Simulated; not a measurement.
Reactions of CH7BOSi (`CB(O)[SiH3]`).

Gas-phase electronic energies from the program, PBE0-D4/def2-TZVP geometries. CCSD(T)/CBS is the MP2 limit (def2-TZVPP, def2-QZVPP) plus CCSD(T) − MP2 in def2-TZVPP, frozen cores. This one scheme is used for every species. Functionals use def2-TZVPP. B3LYP here is the variant with VWN-RPA as its local correlation; programs differ in this. No spin–orbit coupling; open shells (•) take unrestricted orbitals. For Ge outer-core shells are correlated without core-valence functions, which leaves a few kJ/mol of doubt a bond. Scalar relativity is left out up to krypton. One conformer a species, not always the lowest.

```tsv
reaction	B3LYP-D4 (kcal/mol)	CCSD/CBS(def2) (kcal/mol)	ωB97X-V (kcal/mol)
`CB(O)[SiH3]` + `C[CH2][GeH]([SiH3])[Cl]` → `CB(O)[SiH2][SiH3]` + `C[CH2][GeH2][Cl]`	2.8	2.5	1.9
`CB(O)[SiH3]` → `C[B][SiH3]`• + `[OH]`•	145.8	147.4	149.1
`CB(O)[SiH3]` + H₂S → `CB(O)S` + SiH₄	-22.4	-22.5	-22.4
`CB(O)[SiH3]` + `CC(O)O` → `CC(O)O[SiH3]` + `CBO`	-24.2	-24.7	-23.4
`CB(O)[SiH3]` + H₂O → `OB(O)[SiH3]` + CH₄	-30.4	-28.8	-29.6
`CB(O)[SiH3]` + NH₃ → `CB(N)[SiH3]` + H₂O	0.0	-0.5	0.5
`CB(O)[SiH3]` + `C=NC=N` → `C=N/C=N/[SiH3]` + `CBO`	-15.3	-15.3	-14.8
`CB(O)[SiH3]` + `C[SiH2][SiH](N)O` → `N[SiH](O)[SiH2][SiH3]` + `CB(C)O`	-9.7	-9.9	-9.5
`CB(O)[SiH3]` + H₂S → `CB([SiH3])S` + H₂O	10.2	9.3	10.6
`CB(O)[SiH3]` → `BO[SiH2]C`	-24.1	-25.4	-23.5
```

(1) Give the CCSD(T)/CBS values in the same order. (Best estimate.)

Largest T1 diagnostic: 0.015, for `C=N/C=N/[SiH3]`.

Answers

(1) The program gave: 2.4, 150.6, -22.6, -24.0, -28.5, -0.6, -14.7, -9.8, 8.5, -24.5 kcal/mol.

Wall-clock times of runs on species here (2 to 14 atoms): PBE0-D4/def2-TZVPP single point (24 runs), 0.2 to 14 s each on 2 to 4 threads, plus one NVIDIA H100 GPU for one of the runs; CCSD(T)/def2-TZVPP single point (24 runs), 0.3 s to 12 min each on 2 to 4 threads, plus one NVIDIA H100 GPU for 2 of the runs. They ran on various AMD EPYC, Arm Neoverse and Intel Xeon processors (where recorded). Some hosts and some GPUs were shared, and the program was a development build.
